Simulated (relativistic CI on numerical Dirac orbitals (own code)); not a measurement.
**Level scheme of Po⁵⁶⁺**

These numbers are calculated, not measured: Dirac-Coulomb-Breit CI, separate exchange-only KLI orbitals for each configuration, a model potential for QED, unscaled Slater integrals (own radial code, finite nucleus).

CI space (outside the closed core [Ne]): 3s2 3p6 3d10, 3s2 3p6 3d9 4s, 3s2 3p6 3d9 4p, 3s2 3p6 3d9 4d, 3s2 3p5 3d10 4s, 3s2 3p6 3d9 4f, 3s2 3p5 3d10 4p, 3s2 3p6 3d8 4s2, 3s2 3p5 3d10 4d, 3s2 3p6 3d8 4s 4p, 3s 3p6 3d10 4s, 3s2 3p6 3d9 5s, 3s2 3p5 3d10 4f, 3s2 3p6 3d8 4p2, 3s2 3p6 3d8 4s 4d, 3s2 3p6 3d9 5p. Levels of other configurations are missing.

```
No.    Configuration  Term  J   E (Ry)    %  Next component (%)  Landé g
  1     3s2 3p6 3d10    1S  0    0.000  100                             
  2   3s2 3p6 3d9 4s    3D  3  159.479  100                        1.320
  3   3s2 3p6 3d9 4s    1D  2  159.648   58               41 3D    1.054
  4   3s2 3p6 3d9 4p   3P°  2  168.449   51              34 3D°    1.284
  5   3s2 3p6 3d9 4s    3D  1  168.501  100                        0.482
  6   3s2 3p6 3d9 4p   3F°  3  168.539   45              33 1F°    1.095
  7   3s2 3p6 3d9 4s    3D  2  168.604   58               42 1D    1.083
  8   3s2 3p6 3d9 4p   3F°  2  177.455   76              18 1D°    0.748
  9   3s2 3p6 3d9 4p   3D°  1  177.774   50              31 1P°    0.829
 10   3s2 3p6 3d9 4p   3F°  4  183.237  100                        1.238
 11   3s2 3p6 3d9 4p   1D°  2  183.403   49              39 3P°    1.191
 12   3s2 3p6 3d9 4p   1P°  1  183.507   61              31 3P°    1.101
 13   3s2 3p6 3d9 4p   3D°  3  183.696   72              26 1F°    1.228
 14   3s2 3p6 3d9 4p   3P°  0  191.986  100                             
 15   3s2 3p6 3d9 4p   3P°  1  192.360   49              43 3D°    1.019
 16   3s2 3p6 3d9 4p   3F°  3  192.387   53              40 1F°    1.056
 17   3s2 3p6 3d9 4p   3D°  2  192.620   54              21 1D°    1.055
 18   3s2 3p6 3d9 4d    3P  1  196.114   46               40 3S    1.569
 19   3s2 3p6 3d9 4d    3G  4  196.537   51               41 1G    1.034
 20   3s2 3p6 3d9 4d    3D  2  196.672   50               29 3P    1.179
 21   3s2 3p6 3d9 4d    3F  3  196.886   49               22 1F    1.077
 22   3s2 3p6 3d9 4d    1P  1  199.398   57               24 3S    1.139
 23   3s2 3p6 3d9 4d    3G  5  199.545  100                        1.189
 24   3s2 3p6 3d9 4d    3D  3  199.910   60               36 1F    1.184
 25   3s2 3p6 3d9 4d    1D  2  200.021   48               43 3P    1.173
 26   3s2 3p6 3d9 4d    3F  4  200.077   81               19 1G    1.192
 27   3s2 3p6 3d9 4d    3P  0  201.800   81               18 1S         
 28  3s2 3p5 3d10 4s   3P°  2  202.343  100                        1.486
 29  3s2 3p5 3d10 4s   1P°  1  202.639   66              34 3P°    1.152
 30   3s2 3p6 3d9 4d    3D  1  205.475   53               38 1P    0.814
 31   3s2 3p6 3d9 4d    3G  3  205.500   83               16 1F    0.785
 32   3s2 3p6 3d9 4d    3F  2  206.020   66               30 1D    0.788
 33   3s2 3p6 3d9 4d    3P  1  208.426   52               26 3S    1.435
 34   3s2 3p6 3d9 4d    3G  4  208.709   49               40 1G    1.041
 35   3s2 3p6 3d9 4d    3D  2  208.872   49               24 3P    1.149
 36   3s2 3p6 3d9 4d    3F  3  209.044   51               26 1F    1.076
 37   3s2 3p6 3d9 4d    1S  0  209.186   80               18 3P         
 38  3s2 3p5 3d10 4p    3P  1  211.380   49               31 3S    1.505
 39  3s2 3p5 3d10 4p    3D  2  211.436   50               33 1D    1.150
 40   3s2 3p6 3d9 4f   3P°  0  212.820  100                             
 41   3s2 3p6 3d9 4f   3P°  1  213.117   71              29 3D°    1.203
 42   3s2 3p6 3d9 4f   3H°  5  213.448   53              44 1H°    1.014
 43   3s2 3p6 3d9 4f   3D°  2  213.576   56              22 3F°    1.107
 44   3s2 3p6 3d9 4f   3F°  3  213.850   56              21 3D°    1.067
 45   3s2 3p6 3d9 4f   3G°  4  213.933   51              25 1G°    1.024
```

Energies count from the lowest computed level; ° marks odd parity.

The mean weight of the leading LS term, summed over parents, in these 45 levels is 65 %, and that of the leading jj configuration (from the same eigenvectors) 98 %, so the LS labels are nominal.

At this charge energies of transitions that change n are usually good to better than 1 %, and those within a shell (Δn = 0) to a few per cent.

LS names give the leading component of a level, which can be under half, so a name can repeat, a term be missing and a line seem to break the LS rules.

Timing: the calculation behind this took 0.99 s of wall time on one thread (processor not recorded).
